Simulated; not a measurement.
PBE exchange is replaced step by step with exact exchange (0 % is PBE, 25 % PBE0; no dispersion term), basis def2-TZVP. System: Be₂Br₂⁺. Total charge 1; doublet. Geometry: PBE-D4/def2-TZVP, each spin state at its own.

Geometry of the doublet:

```xyz
4

Be   -0.191    0.856    0.042
Be    0.507   -2.309   -0.126
Br    0.269    2.221    1.294
Br   -0.585   -0.769   -1.210
```

The structure comes from a short search, and lower isomers may exist.

HOMO and LUMO are taken over both spins.

```json
{"exact exchange (%)": "0", "HOMO (eV)": "-10.76", "LUMO (eV)": "-8.53", "gap (eV)": "2.23", "⟨S²⟩": "0.751", "quartet − doublet (kJ/mol)": "345.1"}
{"exact exchange (%)": "5", "HOMO (eV)": "-10.97", "LUMO (eV)": "-8.37", "gap (eV)": "2.60", "⟨S²⟩": "0.751", "quartet − doublet (kJ/mol)": "349.5"}
{"exact exchange (%)": "10", "HOMO (eV)": "-11.18", "LUMO (eV)": "-8.21", "gap (eV)": "2.97", "⟨S²⟩": "0.751", "quartet − doublet (kJ/mol)": "353.8"}
{"exact exchange (%)": "15", "HOMO (eV)": "-11.39", "LUMO (eV)": "-8.05", "gap (eV)": "3.34", "⟨S²⟩": "0.751", "quartet − doublet (kJ/mol)": "357.9"}
{"exact exchange (%)": "25", "HOMO (eV)": "-11.81", "LUMO (eV)": "-7.73", "gap (eV)": "4.08", "⟨S²⟩": "0.751", "quartet − doublet (kJ/mol)": "365.8"}
{"exact exchange (%)": "50", "HOMO (eV)": "-12.87", "LUMO (eV)": "-6.95", "gap (eV)": "5.92", "⟨S²⟩": "0.751", "quartet − doublet (kJ/mol)": "383.0"}
```

Question: Estimate the row for 35 %.

Answer: 
```tsv
exact exchange (%)	HOMO (eV)	LUMO (eV)	gap (eV)	⟨S²⟩	quartet − doublet (kJ/mol)
35	-12.23	-7.41	4.82	0.751	373.2
```

Run times: 14 timed runs behind this (inputs of 4 atoms) needed 4.5 to 12 s of wall time each (median 7.8 s), on 4 threads of Intel Xeon at 2.5 GHz. Launch command: `dft run in.yaml --threads 4 --pin off --events-out ev --progress --plain --max-ram 3916MiB`. The hosts were shared, and the program was a development build.
